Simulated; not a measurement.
Values are calculated unless marked as measured or tabulated.
The flerovium anion Fl- inside a hard spherical wall (all orbitals vanish at R), configuration held at [Rn] 5f14 6d10 7s2 7p3 and not refilled when levels cross. Code: a radial shooting solver on a logarithmic mesh with Libxc functionals. Model: scalar-relativistic Kohn-Sham, PBEsol, spin-unpolarised, spherical densities, finite nucleus; Fermi nuclear charge, rms radius 6.1 fm (estimated from 0.836 A^(1/3) + 0.57 fm). Eigenvalues in eV, with the zero of energy where the potential of the charges vanishes at infinity; a dash marks a level that is unbound or too diffuse for the functional's potential to be trusted. A positive occupied level is held by the wall or, in an anion where self-interaction has pushed it up, behind a barrier. The pressure on the wall is -dE/dV.

R (bohr)  E (hartree)  kinetic (hartree)    e(6p)    e(6d)    e(7s)   e(7p)  e(7d, empty)  e(6f, empty)  pressure (GPa)
15        -49219.9557          66200.183  -72.380  -11.976  -10.368   1.245         3.475         4.481         0.00623
6         -49219.7853          66200.773  -68.004   -7.687   -6.433   5.425        13.996        17.730            8.51
4         -49218.8120          66204.821  -59.986   -0.299    0.666  16.606        35.655        33.548             203
3         -49215.2339          66219.906  -44.775   14.037   17.585  43.392        78.725        57.649            2020
2.5       -49208.4226          66247.007  -27.183   32.752   43.756  83.072        134.30        86.522            8340
2         -49186.7601          66327.693    9.258   77.120   115.27  183.37        260.64        151.34           44900

Cost: 6 timed runs behind this needed 0.24 to 0.26 s of wall time each (median 0.24 s), on one thread (processor not recorded).
